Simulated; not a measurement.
Nd+, 59 electrons, occupied as [Xe] 4f4 6s1 (the NIST ground configuration). All-electron calculation, Dirac Kohn-Sham, PBEsol, spin-unpolarised, spherical densities, point nucleus; open shells are shared between the two j in proportion to 2j + 1. Program: a radial shooting solver on a logarithmic mesh with Libxc functionals.

Normalised radial functions P(r) = r R(r) (large component), r in bohr:

| r | 4d5/2 | 5p1/2 | 4f7/2 |
|---|---|---|---|
| 0.003317 | 0.0001 | 0.0101 | 0.0000 |
| 0.003862 | 0.0002 | 0.0124 | 0.0000 |
| 0.004496 | 0.0003 | 0.0154 | 0.0000 |
| 0.005234 | 0.0005 | 0.0190 | 0.0000 |
| 0.006093 | 0.0008 | 0.0236 | 0.0000 |
| 0.00715 | 0.0013 | 0.0297 | 0.0000 |
| 0.008324 | 0.0019 | 0.0368 | 0.0000 |
| 0.009691 | 0.0030 | 0.0455 | 0.0000 |
| 0.01128 | 0.0045 | 0.0561 | 0.0000 |
| 0.01313 | 0.0068 | 0.0688 | 0.0000 |
| 0.01529 | 0.0103 | 0.0837 | 0.0001 |
| 0.0178 | 0.0154 | 0.1010 | 0.0001 |
| 0.02072 | 0.0228 | 0.1204 | 0.0003 |
| 0.02412 | 0.0336 | 0.1414 | 0.0004 |
| 0.02831 | 0.0498 | 0.1641 | 0.0008 |
| 0.03296 | 0.0717 | 0.1843 | 0.0013 |
| 0.03837 | 0.1017 | 0.2008 | 0.0023 |
| 0.04466 | 0.1420 | 0.2102 | 0.0038 |
| 0.052 | 0.1946 | 0.2083 | 0.0064 |
| 0.06053 | 0.2612 | 0.1909 | 0.0105 |
| 0.07047 | 0.3418 | 0.1539 | 0.0170 |
| 0.08204 | 0.4346 | 0.0952 | 0.0270 |
| 0.09551 | 0.5339 | 0.0158 | 0.0422 |
| 0.1121 | 0.6345 | -0.0835 | 0.0660 |
| 0.1305 | 0.7102 | -0.1801 | 0.0985 |
| 0.1519 | 0.7463 | -0.2607 | 0.1433 |
| 0.1768 | 0.7204 | -0.3039 | 0.2030 |
| 0.2059 | 0.6125 | -0.2898 | 0.2792 |
| 0.2397 | 0.4114 | -0.2074 | 0.3718 |
| 0.279 | 0.1211 | -0.0610 | 0.4786 |
| 0.3248 | -0.2343 | 0.1248 | 0.5939 |
| 0.3781 | -0.6107 | 0.3068 | 0.7090 |
| 0.4437 | -0.9668 | 0.4368 | 0.8181 |
| 0.5166 | -1.2077 | 0.4537 | 0.8974 |
| 0.6014 | -1.3135 | 0.3442 | 0.9429 |
| 0.7001 | -1.2761 | 0.1209 | 0.9496 |
| 0.815 | -1.1198 | -0.1717 | 0.9186 |
| 0.9488 | -0.8911 | -0.4711 | 0.8560 |
| 1.105 | -0.6433 | -0.7163 | 0.7709 |
| 1.286 | -0.4198 | -0.8637 | 0.6728 |
| 1.497 | -0.2459 | -0.8961 | 0.5695 |
| 1.757 | -0.1231 | -0.8181 | 0.4624 |
| 2.045 | -0.0557 | -0.6714 | 0.3677 |
| 2.381 | -0.0217 | -0.4960 | 0.2833 |
| 2.772 | -0.0071 | -0.3294 | 0.2116 |
| 3.227 | -0.0019 | -0.1957 | 0.1531 |
| 3.756 | -0.0004 | -0.1032 | 0.1072 |
| 4.373 | -0.0001 | -0.0476 | 0.0719 |
| 5.091 | 0.0000 | -0.0187 | 0.0454 |
| 5.926 | 0.0000 | -0.0061 | 0.0266 |
| 6.955 | 0.0000 | -0.0015 | 0.0137 |
| 8.096 | 0.0000 | -0.0003 | 0.0065 |
| 9.426 | 0.0000 | 0.0000 | 0.0027 |
| 10.97 | 0.0000 | 0.0000 | 0.0010 |
| 12.77 | 0.0000 | 0.0000 | 0.0003 |

4d5/2: eigenvalue -120.69 eV, 1 radial node at r = 0.295 bohr, <r> = 0.712 bohr, 90 % of the charge inside 1.07 bohr. 5p1/2: eigenvalue -30.189 eV, 3 radial nodes at r = 0.0981, 0.294, 0.747 bohr, <r> = 1.66 bohr, 90 % of the charge inside 2.44 bohr. 4f7/2: eigenvalue -7.514 eV, 0 radial nodes, <r> = 1.11 bohr, 90 % of the charge inside 1.99 bohr.

Run time: the run behind this needed 0.21 s (wall time) on one thread (processor not recorded).
